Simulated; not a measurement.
**C2H4O2Si (SMILES C=C1O[SiH2]O1): the energy, rung by rung**

The species is C2H4O2Si (9 atoms), meant as a singlet with charge 0. SMILES: `C=C1O[SiH2]O1`. Geometry: optimised at r2SCAN/def2-SVP.

```xyz
9

C     0.5321    1.3711   -1.1400
C     0.1584    0.3861   -0.3255
O    -0.5872    0.4829    0.8391
Si   -0.4469   -1.2087    0.9933
O     0.4267   -0.9680   -0.4501
H     0.2435    2.3957   -0.9095
H     1.1216    1.1393   -2.0260
H    -1.7131   -1.9673    0.8513
H     0.3534   -1.6774    2.1503
```

Quantity: the dissociation energy of the C2–C1 bond into singlet CH2O2Si and singlet CH2 (shapes relaxed at r2SCAN/def2-SVP, no zero-point term), in eV. The values are calculated.

| level | kind | program | value (eV) |
| --- | --- | --- | --- |
| HF/def2-SVP | Hartree–Fock | unnamed code | 5.64 |
| PBE/def2-SVP | GGA | unnamed code | 6.85 |
| r2SCAN/def2-SVP | meta-GGA | unnamed code | 6.88 |
| B3LYP/def2-SVP | global hybrid | unnamed code | 6.47 |
| PBE0-D4/def2-SVP | global hybrid | unnamed code | 6.92 |
| MP2/def2-SVP | perturbation theory | unnamed code | 6.74 |

Correlated wave functions underbind in double-zeta sets. The values span 5.64 to 6.92 eV. Hartree–Fock misses the correlation of the electron pair that is broken and comes out low. A fragment with an even electron count was run as a singlet and may have a lower triplet. Measured bond enthalpies also hold zero-point and thermal terms, a few tenths of an eV less.

Timing: 18 timed runs behind this (inputs of 3 to 9 atoms) took 0.1 to 4.2 s of wall time each (median 1.3 s), on one thread of Intel Xeon Platinum 8259CL (Skylake/Cascade Lake). Launch command of the longest: `dft run input.yaml --threads 1 --pin off --max-ram 3480MiB --events-out events.jsonl --progress --plain --runs-dir runs`. The hosts were shared, so the times are rough. The program was a development build.
